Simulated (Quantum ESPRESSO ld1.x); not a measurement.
Species: Cl5+. Configuration: [Ne] 3s2. Calculated with ld1.x of Quantum ESPRESSO 7.5: Dirac Kohn-Sham, relativistic LDA (MacDonald-Vosko exchange, VWN5 correlation), spin-unpolarised, spherical densities, point nucleus.

X-ray form factor f0, the Fourier transform of the density (f0(0) = 12):

sin(theta)/lambda (1/angstrom)  f0 (electrons)
0.05                                    11.898
0.1                                     11.606
0.15                                    11.162
0.2                                     10.619
0.25                                    10.030
0.3                                      9.438
0.4                                      8.346
0.5                                      7.415
0.6                                      6.602
0.8                                      5.165
1                                        3.951
1.25                                     2.837
1.5                                      2.142
2                                        1.498

Timing: the run behind this took 1 s of wall time on one thread (processor not recorded).
